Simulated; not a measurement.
Program: an electronic-structure code. Geometries: PBE0-D4/def2-TZVP. ΔE: electronic, gas phase. CCSD(T)/CBS adds triple-zeta CCSD(T) − MP2 to the extrapolated MP2 energy (def2 sets, frozen cores). DFT in def2-TZVPP. def2 core potentials past Kr. For In outer-core shells are correlated without core-valence functions, which leaves a few kJ/mol of doubt a bond. One conformer a species, not always the lowest.

`C[SiH](F)OCF` + `C[NH][InH][OH]` → `C[N](C)[InH][OH]` + `FCO[SiH2]F`  (substitution at a C–Si bond)

`C[SiH](F)OCF`:

Cartesian coordinates in Å:
```
C 1.220 0.291 1.244
Si -0.157 -0.793 0.675
F -1.514 -0.293 1.361
O -0.381 -0.758 -0.956
C -0.884 0.280 -1.698
F -0.044 1.372 -1.634
H 1.346 0.219 2.327
H 1.023 1.333 0.984
H 2.158 -0.006 0.769
H 0.027 -2.221 1.000
H -0.936 -0.033 -2.744
H -1.861 0.609 -1.329
```

`C[NH][InH][OH]`:

```xyz
10

C    -0.420    1.172   -0.733
N     0.340   -0.047   -0.864
In    0.655   -1.449    0.535
O    -0.242   -1.007    2.255
H    -1.251    1.230   -1.447
H    -0.861    1.240    0.265
H     0.195    2.072   -0.867
H     0.754   -0.156   -1.775
H     1.548   -2.880    0.395
H    -0.717   -0.174    2.236
```

`C[N](C)[InH][OH]`:

Cartesian coordinates in Å:
```
C -1.408 -0.237 -0.130
N -0.099 0.297 0.144
C -0.131 1.587 0.776
In 1.564 -0.705 -0.332
O 0.959 -2.407 -1.169
H -1.998 -0.354 0.793
H -1.983 0.425 -0.797
H -1.336 -1.216 -0.609
H -0.661 1.556 1.741
H -0.647 2.334 0.152
H 0.878 1.960 0.968
H 3.186 -0.259 -0.097
H 1.677 -2.981 -1.441
```

`FCO[SiH2]F`:

```xyz
9

F     1.645    0.430   -0.948
C     0.632    1.162   -0.375
O     0.020    0.438    0.622
Si   -0.636   -1.059    0.505
F    -1.711   -1.072   -0.674
H     1.076    2.055    0.069
H    -0.072    1.418   -1.173
H     0.372   -2.088    0.185
H    -1.326   -1.284    1.789
```

Task: Is it downhill or uphill in electronic energy at CCSD(T)/CBS, and by how much? (Best estimate.)

Result: the program gave: Uphill: ΔE = +19.3 kcal/mol.

Task: What do these levels give: ωB97M-V, B2PLYP, r2SCAN, SCS-MP2/def2-TZVPP, CCSD(T)/def2-TZVPP, HF/CBS(def2)? (Estimate.)

Result: the program gave: ωB97M-V 20.7, B2PLYP 19.3, r2SCAN 20.6, SCS-MP2/def2-TZVPP 18.0, CCSD(T)/def2-TZVPP 18.8, HF/CBS(def2) 19.5 kcal/mol.

Largest T1 diagnostic among the species: 0.016.

In def2-TZVPP, CCSD(T) changes the Hartree–Fock value by −0.8 kcal/mol (the triples alone add −0.3 kcal/mol) and MP2 changes it by −0.9 kcal/mol.

Wall times of runs on species here (9 to 13 atoms): PBE0-D4/def2-TZVPP single point (4 runs), 1.6 to 4.3 s each on 2 to 4 threads, plus one NVIDIA H100 GPU for one of the runs; wB97M-V/def2-TZVPP single point (4 runs), 4.5 to 17 s each on 2 to 4 threads, plus one NVIDIA H100 GPU for one of the runs; PBE0-D4/def2-TZVP relaxation (4 runs), 25 to 44 s each on 2 to 4 threads, plus one NVIDIA H100 GPU for one of the runs; CCSD(T)/def2-TZVPP single point (4 runs), 4.3 s to 4.9 min each on 2 to 4 threads, plus one NVIDIA H100 GPU for one of the runs. They ran on various AMD EPYC and Arm Neoverse processors. The hosts and some GPUs were shared, so the times are rough. The program was a development build.
